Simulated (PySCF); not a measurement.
Calculation: PySCF 2.14.0 with M06-2X/def2-TZVP // B3LYP-D3(BJ)/def2-TZVP. All species are isolated molecules in the gas phase. One relaxed conformer stands for a flexible species; it need not be the lowest. Delta-SCF ions had no search for a lower state. Excitations are Tamm–Dancoff values on a coarser integration grid. The basis has no diffuse functions, so Rydberg states are missing or too high.

Reference species (SMILES): `C1C(OC)C1` (C–O–C–C torsion 83°) (neutral, multiplicity 1).

```yaml
T1 excitation (TDA): 7.65 eV
vertical ionisation energy (Delta-SCF): 9.62 eV
HOMO: -8.63 eV
S1–T1 gap (TDA): 0.21 eV
```

Changed species: `C1CC1N` (X = amino; the reference has X = methoxy).

**Question.** Give the shifts of the T1 excitation (TDA), vertical ionisation energy (Delta-SCF), HOMO and S1–T1 gap (TDA).

**Answer.** the T1 excitation (TDA) falls by 1.01 eV, to 6.64 eV; the vertical ionisation energy (Delta-SCF) falls by 0.09 eV, to 9.53 eV; the HOMO rises by 0.31 eV, to -8.32 eV; the S1–T1 gap (TDA) rises by 0.05 eV, to 0.26 eV.
